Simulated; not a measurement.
Reactions of `C#CCCCO`.

Isolated molecules relaxed with PBE0-D4/def2-TZVP; ΔE leaves out vibrations. CBS: MP2 limit from def2 TZ/QZ plus the TZ coupled-cluster correction, frozen cores. This one scheme is used for every species, atoms too. For atomizations the MP2-based limit and the directly extrapolated one differ by several kJ/mol either way, and by 10 to 25 for some Ge, Se and Sn compounds, so smaller differences from it don't rank the levels. No spin–orbit coupling; open shells (•) take unrestricted orbitals. Spin–orbit coupling would lower the free atoms: a little for C, O. One conformer a species, not always the lowest.

```
                                        reaction  MP2/CBS(def2) (kJ/mol)  CCSD(T)/CBS(def2) (kJ/mol)
               `C#CCCCO` + H₂O → `C#CCO` + `CCO`                      69                          61
               `C#CCCCO` + H–F → `OCCCF` + `C#C`                      77                          63
                 `C#CCCCO` + H₂ → `CCCO` + `C#C`                     -32                         -40
                         `C#CCCCO` → `CC1C=COC1`                    -100                        -105
         `C#CCCCO` + `O=CO` → `O=COCCO` + `C#CC`                      33                          28
         `C#CCCCO` + `C#CN` → `C#CCNC#C` + `CCO`                      34                          33
                 `C#CCCCO` + H₂ → `C#CCCC` + H₂O                    -112                        -110
                       `C#CCCCO` → `C=C1CC1(C)O`                      12                           9
                    `C#CCCCO` → 5 C• + 8 H• + O•                    5930                        5813
`C#CCCCO` + `N[SiH2]F` → `N[SiH](F)CO` + `C#CCC`                     -19                         -20
```

Largest T1 diagnostic: 0.016, for `O=CO`.

Wall times of runs on species here (2 to 14 atoms): PBE0-D4/def2-TZVP relaxation (20 runs), 0.15 to 99 s each; PBE0-D4/def2-TZVP vibrational analysis (17 runs), 0.15 s to 4.7 min each. They ran on 2 to 4 threads of various AMD EPYC and Arm Neoverse processors (where recorded). Some hosts were shared with other jobs. The program was a development build.
